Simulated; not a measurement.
Ideal-gas functions of `OC1=N[SiH2]S1` at 500 K and 1 bar, from a frequency run at PBE0-D4/def2-TZVP.

Molar mass 105.19 g/mol, point group Cs (symmetry number 1), electronic degeneracy 1, moments of inertia 89.628, 154.597, 238.229 u Å². Harmonic wavenumbers (cm⁻¹, unscaled): 172, 389, 460, 488, 521, 567, 648, 675, 684, 778, 890, 970, 1173, 1369, 1627, 2252, 2261, 3762.

Use S(trans) = R[1.5 ln M + 2.5 ln T − 1.1517]; rotational temperatures θ = 24.2544 K / I; S(rot) = R[ln(√π/σ · √(T³/θAθBθC)) + 1.5]; for each mode x = 1.438777 ν̃/T, S = R[x/(eˣ − 1) − ln(1 − e⁻ˣ)] and H = RT x/(eˣ − 1); 1 cm⁻¹ = 0.0119627 kJ/mol; R = 8.31446 J/(mol·K).

**Question.** By hand: the entropy, in J/(mol·K).

**Answer.** Translation 177.7. Rotation: θ = 0.2706, 0.1569, 0.1018 K, giving 117.4. Vibration, mode by mode: 14.25, 7.80, 6.56, 6.14, 5.68, 5.11, 4.24, 3.99, 3.91, 3.16, 2.45, 2.04, 1.28, 0.81, 0.44, 0.10, 0.09, 0.00, in all 68.1. Electronic 0.0. Sum 363.2 J/(mol·K).

**Question.** By hand: H − E and G − E in kJ/mol, counted from the electronic energy.

**Answer.** Zero-point energy ½ × 19686 × 0.0119627 = 117.7; thermal vibration 20.8; translation, rotation and pV give 4 RT = 16.6. H − E = 155.1 kJ/mol, and G − E = 155.1 − 500 × 363.2/1000 = -26.5 kJ/mol.

Vibration gives 19 % of the entropy. The sum counts one conformer and one mirror image; others add a mixing term.

Wall-clock times of runs on this molecule (8 atoms): PBE0-D4/def2-TZVP relaxation, 33 s; PBE0-D4/def2-TZVP vibrational analysis, 2.6 min. They ran on 2 threads of Arm Neoverse V2. The hosts were shared, and the program was a development build.
